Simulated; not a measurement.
Species: Ag. Configuration: [Kr] 4d10 5s1. All-electron calculation, scalar-relativistic Kohn-Sham, LDA (Slater exchange, Perdew-Wang correlation), spin-unpolarised, spherical densities, point nucleus. Program: a radial shooting solver on a logarithmic mesh with Libxc functionals.

Unscreened Slater integrals over Kohn-Sham orbitals (hartree). Empty in this configuration: 5p.

integral       value
F0(5s,5s)    0.29146
F0(5s,4d)    0.36300
G2(5s,4d)   0.060423
F0(5s,4p)    0.37669
G1(5s,4p)   0.018794
F0(5s,4s)    0.37916
G0(5s,4s)   0.012138
F0(5s,5p)    0.21957
G1(5s,5p)    0.12080
F0(4d,4d)    0.64663
F2(4d,4d)    0.31236
F4(4d,4d)    0.20141
F0(4d,4p)    0.74695
F2(4d,4p)    0.35738
G1(4d,4p)    0.44648
G3(4d,4p)    0.27085
F0(4d,4s)    0.77037
G2(4d,4s)    0.32445
F0(4d,5p)    0.24377
F2(4d,5p)   0.049627
G1(4d,5p)   0.022163
G3(4d,5p)   0.016299
F0(4p,4p)    0.90027
F2(4p,4p)    0.46982
F0(4p,4s)    0.94023
G1(4p,4s)    0.63608
F0(4p,5p)    0.24790
F2(4p,5p)   0.031266
G0(4p,5p)  0.0048663
G2(4p,5p)  0.0059680
F0(4s,4s)    0.98650
F0(4s,5p)    0.24869
G1(4s,5p)  0.0065629
F0(5p,5p)    0.18300
F2(5p,5p)   0.090603

The run behind this took 0.15 s of wall time on one thread (processor not recorded).
